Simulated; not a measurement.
H2OSi, SMILES `O[SiH]` (lower singlet) (charge 0, multiplicity 1). This singlet lies 1.72 eV below the relaxed triplet at the level composite: frozen-core CCSD(T) with HF/cc-pVQZ and the correlation energy extrapolated as X^-3 from cc-pVTZ and cc-pVQZ, plus CCSDT(Q) minus CCSD(T) in cc-pVDZ.

Cartesian coordinates (Å):
```xyz
4

O     -0.6860    -0.3627    -0.0515
Si     0.5806     0.6961     0.0929
H     -1.5513     0.0527    -0.0056
H      1.6567    -0.3861    -0.0358
```
Charge 0, spin multiplicity 1.

The restricted HF start is unstable towards unrestricted orbitals.

### Question
Give the natural occupations of the active orbitals, the CASSCF energy and the corrected energy for frozen-core fic-MRCISD+Q@CASSCF(2e,2o)/cc-pVTZ // PBE0-D3(BJ)/def2-TZVP run with an electronic-structure code.

### Answer

```
Quantity                        Value
-----------------------  ------------
natural occupations        1.92, 0.08
CASSCF energy            -365.0137 Ha
corrected energy         -365.3661 Ha
weight of the reference         0.913
```
